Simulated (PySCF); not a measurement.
Species: C4H5F3.
Z-matrix (Å and degrees, PBE0-D3(BJ)/def2-SVP geometry), rows numbered from 1:
```
F 
C   1  1.3407
F   2  1.3372  1  107.31
F   2  1.3379  1  107.30  3   114.76
C   2  1.4929  1  111.90  3  -122.66
C   5  1.4980  2  119.73  1   -34.54
C   6  1.4966  5   60.01  2   109.19
H   5  1.0933  2  111.81  1  -179.37
H   6  1.0926  5  117.52  7  -107.64
H   6  1.0922  5  117.20  7   109.36
H   7  1.0928  5  117.33  6   107.57
H   7  1.0922  5  117.39  6  -109.40
```

The closed-shell ground state was solved at several levels (PySCF, density fitting, gas phase, non-relativistic).

```csv
level,basis functions,HOMO (eV),LUMO (eV),gap (eV),dipole (D)
CAM-B3LYP/def2-SVPD,189,-10.71,1.35,12.06,2.62
PBE0/pcSseg-1,144,-9.22,1.27,10.49,2.42
wB97X-D/pcSseg-2,322,-11.09,2.25,13.34,2.53
```

(1) What might B3LYP/pcJ-1 (239 basis functions) give for the same quantities?

(2) Over all these levels, which gives the widest orbital gap and which the narrowest?

(3) How far do the dipole and the HOMO energy spread over the levels?

Results:

(1) HOMO -8.95 eV, LUMO 0.95 eV, gap 9.90 eV, dipole 2.42 D.

(2) wB97X-D/pcSseg-2 (range-separated hybrid) has the widest, 13.34 eV, and B3LYP/pcJ-1 (global hybrid, 20 % exact exchange) the narrowest, 9.90 eV. Functional and basis both differ between the two, so the spread mixes both effects.

(3) The dipole runs from 2.42 to 2.62 D (mean 2.50 D) and the HOMO from -11.09 to -8.95 eV.

Wall time of the runs with 12 atoms in the input: PBE0/pcSseg-1 NMR shielding, 14 s; B3LYP/pcJ-1 indirect spin-spin coupling, 41 s; wB97X-D/pcSseg-2 NMR shielding, 67 s; TDDFT CAM-B3LYP/def2-SVPD, 92 s. They ran on one thread (processor not recorded). The times give a sense of scale, and aren't a controlled comparison.
